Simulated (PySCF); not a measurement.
HO, charge +1, triplet, geometry from GFN2-xTB (a state made from the parent by changing its charge; the spin is typed, not shown lowest).

Input for PySCF:
```python
from pyscf import gto, scf, dft

mol = gto.M(
    atom='''
O    -0.00000000   -0.00000000   -0.11663637
H     0.00000000    0.00000000    0.93309097
''',
    basis='6-311g**',
    charge=1,
    spin=2,
    verbose=4,
)

mf = dft.UKS(mol)
mf.xc = 'pbe'
mf.kernel()
```

### Question
What does this run give for the <S^2>, total energy, Mulliken (on the basis functions themselves) charges in atom order, HOMO energy?

### Answer

The <S^2> is 2.004 and the total energy is -75.1919 Eh. The Mulliken (on the basis functions themselves) charges in atom order is O1 0.58, H2 0.42 and the HOMO energy is -23.41 eV.

These values belong to the state on which the SCF converged, which isn't shown to be the lowest.
